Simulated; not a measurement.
A set of 12 reactions (redistribution), with CCSD(T)/CBS values in kJ/mol:

| reaction | ΔE |
| --- | --- |
| `[CH3][Mg][O][SiH3]` + `C#[C][GeH2][OH]` → `[OH][Mg][O][SiH3]` + `C#[C][GeH2][CH3]` | -97.0 |
| `CC(=O)[Te][SiH3]` + `[F][GeH2][CH2]Cl` → `[SiH3][Te]CCl` + `C[C](=O)[GeH2][F]` | 43.9 |
| `[F][AlH][CH2]S` + `O[SiH2]O[SiH2]S` → `O[SiH2][AlH][F]` + `SCO[SiH2]S` | 224.2 |
| `[NH]=[Ta]([F])([F])[F]` + `O[SiH2]B(O)F` → `[NH]=[Ta]([OH])([F])[F]` + `O[SiH2]B(F)F` | 13.0 |
| `S[SiH2][SeH]` + `[F][Zr]([F])([Cl])[Cl]` → `[F][Zr]([F])([Cl])[SeH]` + `S[SiH2]Cl` | 24.7 |
| `[F][GeH2][SiH3]` + `CO[SiH](C)N` → `CO[SiH](C)[SiH3]` + `[NH2][GeH2][F]` | 60.7 |
| `BC[SiH2][NH][AlH2]` + `[OH][GeH2][F]` → `O[SiH2][NH][AlH2]` + `B[CH2][GeH2][F]` | -58.7 |
| `[OH][GeH2][NH][SiH](O)O` + `[SiH3]N[SiH](Cl)Cl` → `O[SiH](O)N[SiH](Cl)Cl` + `[OH][GeH2][NH][SiH3]` | 11.2 |
| `[F][GeH2][SiH3]` + `BO[SiH](O)F` → `BO[SiH2][GeH2][F]` + `O[SiH2]F` | 38.2 |
| `[SiH3]OB(Cl)Br` + `NC1[SiH2]S1` → `NB(Cl)Br` + `[SiH3]OC1[SiH2]S1` | 38.4 |
| `Cl[SiH2][SiH2][GeH3]` + `[AlH2][SiH3]` → `[AlH2][SiH2][GeH3]` + `[SiH3][SiH2]Cl` | -2.3 |
| `C=C(Cl)[SiH2][SiH3]` + `O[SiH2]SS` → `C=C(Cl)[SiH2]S` + `O[SiH2]S[SiH3]` | -162.0 |

Isolated molecules relaxed with PBE0-D4/def2-TZVP; ΔE leaves out vibrations. CCSD(T)/CBS is the MP2 limit (def2-TZVPP, def2-QZVPP) plus CCSD(T) − MP2 in def2-TZVPP, frozen cores. This one scheme is used for every species. DFT in def2-TZVPP. B3LYP here is the variant with VWN-RPA as its local correlation; programs differ in this. Elements past krypton have def2 core potentials. For Br, Ge, Mg, Se, Ta, Te, Zr outer-core shells are correlated without core-valence functions, which leaves a few kJ/mol of doubt a bond. Scalar relativity is left out up to krypton. One conformer a species, not always the lowest.

(1) Give the mean, mean absolute and largest difference (level minus CCSD(T)/CBS, kJ/mol) for: PBE-D4, r2SCAN-D4, PBE0-D4, B3LYP-D4, ωB97X-V, ωB97M-V, PBE0, B3LYP, HF/def2-TZVPP, MP2/def2-TZVPP, CCSD/def2-TZVPP, HF/def2-QZVPP, SCS-MP2/def2-QZVPP, MP2/CBS(def2). (Best estimate.)

The largest T1 diagnostic in the set is 0.019, for `[NH]=[Ta]([F])([F])[F]` (customary mark 0.02).

CCSD(T)/CBS is a level of theory with its own doubt, and the functionals carry their triple-zeta basis error, so these figures describe this set and don't rank the functionals.

Answers

(1) The program gave:
| level | mean | mean absolute | largest |
| --- | --- | --- | --- |
| PBE-D4 | 1.2 | 8.3 | -34.4 |
| r2SCAN-D4 | 2.0 | 3.4 | 9.7 |
| PBE0-D4 | 0.5 | 4.8 | -20.9 |
| B3LYP-D4 | 1.2 | 3.4 | -10.2 |
| ωB97X-V | -0.2 | 3.6 | -10.7 |
| ωB97M-V | 1.1 | 2.5 | 5.0 |
| PBE0 | 0.3 | 4.7 | -21.1 |
| B3LYP | 0.7 | 3.7 | -11.0 |
| HF/def2-TZVPP | -0.8 | 4.6 | 11.5 |
| MP2/def2-TZVPP | -0.6 | 3.7 | -13.8 |
| CCSD/def2-TZVPP | -0.6 | 1.1 | -3.2 |
| HF/def2-QZVPP | -0.5 | 4.8 | 13.8 |
| SCS-MP2/def2-QZVPP | -0.7 | 2.8 | 9.7 |
| MP2/CBS(def2) | -0.5 | 3.8 | 14.0 |

Wall times of runs on species here (5 to 15 atoms): PBE-D4/def2-TZVPP single point (47 runs), 1.2 to 15 s each on 2 to 4 threads, plus one NVIDIA H100 GPU for 4 of the runs; CCSD(T)/def2-QZVPP single point (3 runs), 3.1 to 8 s each on one NVIDIA H100 GPU, with 2 threads; r2SCAN-D4/def2-TZVPP single point (47 runs), 2.1 to 9 s each on 2 to 4 threads, plus one NVIDIA H100 GPU for 4 of the runs; wB97M-V/def2-TZVPP single point (47 runs), 3.5 to 23 s each on 2 to 4 threads, plus one NVIDIA H100 GPU for 4 of the runs; PBE0-D4/def2-TZVP relaxation (47 runs), 5.5 s to 2.9 min each on 2 to 4 threads, plus one NVIDIA H100 GPU for 4 of the runs; PBE0-D4/def2-TZVP vibrational analysis (32 runs), 24 s to 5.7 min each on 2 to 4 threads. They ran on various AMD EPYC, Arm Neoverse and Intel Xeon processors (where recorded). Some hosts and some GPUs were shared, so the times are rough. The program was a development build.
